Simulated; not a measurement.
Reaction (ligand exchange at the Si–N bond): `[SiH3]N[CH2][GeH3]` + `C[SiH2][TeH]` → `C[SiH2][Te][SiH3]` + `N[CH2][GeH3]`

Program: an electronic-structure code. Geometries: PBE0-D4/def2-TZVP. ΔE: electronic, gas phase. CCSD(T)/CBS adds triple-zeta CCSD(T) − MP2 to the extrapolated MP2 energy (def2 sets, frozen cores). Functionals use def2-TZVPP. HSE06 is defined as in plane-wave codes. Elements past krypton have def2 core potentials. For Ge, Te outer-core shells are correlated without core-valence functions, which leaves a few kJ/mol of doubt a bond. Scalar relativity is left out up to krypton. One conformer a species, not always the lowest.

```json
{"level": "LDA (SPW92)", "ΔE (kcal/mol)": "-4.3", "difference from CCSD(T)/CBS": "0.7"}
{"level": "PBE-D4", "ΔE (kcal/mol)": "-6.4", "difference from CCSD(T)/CBS": "-1.4"}
{"level": "BLYP-D4", "ΔE (kcal/mol)": "-3.4", "difference from CCSD(T)/CBS": "1.6"}
{"level": "B97M-V", "ΔE (kcal/mol)": "-2.9", "difference from CCSD(T)/CBS": "2.1"}
{"level": "r2SCANh-D4", "ΔE (kcal/mol)": "-5.1", "difference from CCSD(T)/CBS": "-0.1"}
{"level": "HSE06-D4", "ΔE (kcal/mol)": "-6.4", "difference from CCSD(T)/CBS": "-1.4"}
{"level": "B2PLYP", "ΔE (kcal/mol)": "-3.3", "difference from CCSD(T)/CBS": "1.7"}
{"level": "revPBE", "ΔE (kcal/mol)": "-6.2", "difference from CCSD(T)/CBS": "-1.2"}
{"level": "HSE06", "ΔE (kcal/mol)": "-5.9", "difference from CCSD(T)/CBS": "-0.9"}
{"level": "BHLYP", "ΔE (kcal/mol)": "-2.3", "difference from CCSD(T)/CBS": "2.7"}
{"level": "CAM-B3LYP", "ΔE (kcal/mol)": "-1.5", "difference from CCSD(T)/CBS": "3.5"}
{"level": "RPA@PBE/def2-TZVPP", "ΔE (kcal/mol)": "-2.9", "difference from CCSD(T)/CBS": "2.1"}
{"level": "CCSD/def2-SVP", "ΔE (kcal/mol)": "-3.2", "difference from CCSD(T)/CBS": "1.8"}
{"level": "CCSD(T)/def2-TZVPP", "ΔE (kcal/mol)": "-3.7", "difference from CCSD(T)/CBS": "1.3"}
{"level": "SCS-MP2/def2-QZVPP", "ΔE (kcal/mol)": "-4.3", "difference from CCSD(T)/CBS": "0.7"}
{"level": "HF/CBS(def2)", "ΔE (kcal/mol)": "-1.4", "difference from CCSD(T)/CBS": "3.6"}
{"level": "CCSD(T)/CBS", "ΔE (kcal/mol)": "-5.0", "difference from CCSD(T)/CBS": "0"}
```

What do rigid-rotor, harmonic-oscillator terms from PBE0-D4/def2-TZVP frequencies (298.15 K, 1 bar) make of the CCSD(T)/CBS value? (An estimate is asked.)

The calculation gave: ΔZPE = +2.7 kcal/mol, ΔH = -2.3 kcal/mol, ΔS = 7 J/(mol·K), ΔG = -2.8 kcal/mol. Modes under 50 cm⁻¹ make the entropy rough.

Largest T1 diagnostic among the species: 0.011.

At CCSD(T), def2-SVP lies +1.6 kcal/mol from the extrapolated value and def2-TZVPP +1.3 kcal/mol. In def2-TZVPP, CCSD(T) changes the Hartree–Fock value by −2.1 kcal/mol (the triples alone add −0.6 kcal/mol) and MP2 changes it by −3.4 kcal/mol. The D4 term adds −0.9 kcal/mol with B3LYP and −0.5 kcal/mol with PBE0; it sums over pairs of atoms, weighted by their polarisabilities, and B3LYP, whose exchange is more repulsive, gets the larger term.

B3LYP here is the variant with VWN-RPA as its local correlation; programs differ in this.

CCSD(T)/CBS has its own doubt, a few kJ/mol and more with outer-core shells, so smaller differences from it don't rank the levels.

Wall-clock times of runs on species here (9 to 13 atoms): BLYP-D4/def2-TZVPP single point (4 runs), 2.1 to 2.2 s each; PBE0-D4/def2-TZVPP single point (4 runs), 2.5 to 4.4 s each; r2SCANh-D4/def2-TZVPP single point (4 runs), 4 to 5.5 s each; B97M-V/def2-TZVPP single point (4 runs), 6.5 to 11 s each; PBE0-D4/def2-TZVP relaxation (4 runs), 21 to 82 s each; CCSD(T)/def2-TZVPP single point (4 runs), 76 s to 5.3 min each. They ran on 2 to 4 threads of Arm Neoverse V1 or Intel Xeon Platinum 8488C (where recorded). Some hosts were shared, and the program was a development build.
